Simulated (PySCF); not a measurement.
## Orbital energies and ionisation energy

Species: CF3C(O)NHCH3, C3H4F3NO.
SMILES with atom numbers: `[CH3:1][NH:2][C:3](=[O:4])[C:5]([F:6])([F:7])[F:8]` (hydrogens: H9, H10, H11 on C1; H12 on N2)

Cartesian coordinates in Å at the PBE0-D3(BJ)/def2-SVP level; atoms count from 1:
```xyz
12
C3H4F3NO angstrom
C     -1.9200   -0.0839    0.0031
N     -0.5490    0.3395    0.1154
C      0.4789   -0.4853   -0.1661
O      0.4023   -1.6382   -0.5207
C      1.8695    0.1539    0.0181
F      2.5054   -0.4243    1.0284
F      1.7934    1.4702    0.2822
F      2.5914    0.0008   -1.0806
H     -2.4607    0.5068   -0.7529
H     -1.9189   -1.1375   -0.3041
H     -2.4458    0.0061    0.9663
H     -0.3376    1.2920    0.3827
```

Level: wB97X-D/def2-SVPD (PySCF). Frontier orbitals with their largest atomic shares (Löwdin; up to four atoms above 4 %):

| orbital | ε (eV) | main atoms |
| --- | --- | --- |
| HOMO−3 | -13.55 | C1 41 %, H10 22 %, N2 10 %, H11 8 % |
| HOMO−2 | -13.50 | O4 32 %, C3 19 %, C1 16 %, H9 7 % |
| HOMO−1 | -10.31 | O4 67 %, C3 11 %, C5 8 %, N2 6 % |
| HOMO | -10.12 | ? |
| LUMO | 1.39 | C3 35 %, O4 25 %, N2 16 %, C5 7 % |
| LUMO+1 | 1.99 | C1 28 %, H12 13 %, C3 11 %, H11 9 % |
| LUMO+2 | 2.79 | F7 18 %, C1 14 %, C5 12 %, H12 9 % |

**Question.** What vertical ionisation energy does ΔSCF give, and how far is −ε(HOMO) from it?

**Answer.** ΔSCF: 10.51 eV (1014 kJ/mol; threshold wavelength 118 nm); ⟨S²⟩ of the doublet left behind is 0.784, against 0.75 for a pure doublet. −ε(HOMO) is 10.12 eV, 0.39 eV below it. In exact Kohn–Sham theory the two would be equal; wB97X-D (range-separated hybrid) falls short of its own ΔSCF value by 4 %.

**Question.** On which atoms does the HOMO lie?

**Answer.** N2 (amide nitrogen) 43 %, O4 (amide oxygen) 28 %, C1 (N-methyl carbon) 9 %, C3 (amide carbonyl carbon) 9 %. The HOMO−1 lies 0.19 eV lower.

**Question.** What kinetic energy would electrons from this vertical process carry with Lyman-α light (10.199 eV)?

**Answer.** The photon is 0.31 eV short of the vertical value.

**Question.** How many of the 10 lowest singlet excitations (vertical TDDFT, same level) lie below the ionisation energy?

**Answer.** All 10; they run from 5.68 to 9.80 eV.

**Question.** Shift the occupied levels rigidly so that −ε(HOMO) equals the ΔSCF value. What binding energies result?

**Answer.** The shift is +0.39 eV: HOMO 10.51, HOMO−1 10.70, HOMO−2 13.89, HOMO−3 13.94 eV. A rigid shift is only a rough guide to the deeper ionisations.

**Question.** What total energies stand behind the ΔSCF value?

**Answer.** E(N) = -545.71137 Eh and E(N − 1) = -545.32507 Eh at the same geometry, 0.38630 Eh apart.

Isolated species at its PBE0-D3(BJ)/def2-SVP geometry (one conformer only).

Note: wB97X-D ran without an empirical dispersion term, which enters the total energy and its gradient alone.

Timing: the TDDFT wB97X-D/def2-SVPD run behind this (12 atoms in its input) needed 1.7 min (wall time) on one thread (processor not recorded).
